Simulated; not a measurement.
Values are calculated unless marked as measured or tabulated.
All-electron atom: Cf27+ in [Xe] 4f14 5d3.

Level of theory: Dirac Kohn-Sham, BLYP, spin-unpolarised, spherical densities, finite nucleus; open shells fill j = l - 1/2 first; Fermi nuclear charge, rms radius 5.84 fm (estimated from 0.836 A^(1/3) + 0.57 fm) (a radial shooting solver on a logarithmic mesh with Libxc functionals).

Energy parts (eV):
| part | energy |
|---|---|
| total | -892217.76 |
| kinetic | 1134623.49 |
| electron-nucleus | -2289020.38 |
| Hartree | 276095.17 |
| exchange-correlation | -13916.04 |

Orbitals (lengths in bohr, moments of r in powers of bohr; r(90%) holds 90 % of the orbital's charge):
orbital  occ.  eigenvalue (eV)  r(90%)
1s1/2       2        -135847.7  0.0231
2s1/2       2        -26590.99  0.0814
2p1/2       2        -25759.32  0.0700
2p3/2       4        -20491.79  0.0847
3s1/2       2        -7378.011   0.198
3p1/2       2        -6990.687   0.190
3p3/2       4        -5754.789   0.217
3d3/2       4        -5142.316   0.193
3d5/2       6        -4900.944   0.201
4s1/2       2        -2457.752   0.412
4p1/2       2        -2278.000   0.412
4p3/2       4        -1941.642   0.464
4d3/2       4        -1656.437   0.465
4d5/2       6        -1595.539   0.480
4f5/2       6        -1220.794   0.471
4f7/2       8        -1203.814   0.478
5s1/2       2        -1057.837   0.789
5p1/2       2        -981.0088   0.810
5p3/2       4        -881.4594   0.892
5d3/2       3        -762.8457   0.943
5d5/2       0        -745.3910   0.965

The highest occupied level is 5d3/2 at -762.85 eV. The density falls to 0.001 e/bohr^3 at r = 1.52 bohr. Summed over all electrons, <r^2> = 8.735 bohr^2, which gives a Langevin (diamagnetic) susceptibility term of -6.92 x 10^-6 cm^3/mol. The electron density at the nucleus is 1.028e+07 e/bohr^3. For comparison, the ionisation energy in NIST's Atomic Spectra Database is 778 eV (theoretical). In exact Kohn-Sham theory the highest level is minus the ionisation energy, but local and semilocal functionals leave it too shallow, through self-interaction and a potential that decays too fast; potentials with the right tail come closer.

Beside tabulated values, note that spin-unpolarised runs miss the spin-polarisation part of the exchange energy of open shells.

The run behind this needed 0.17 s of wall time on one thread (processor not recorded).
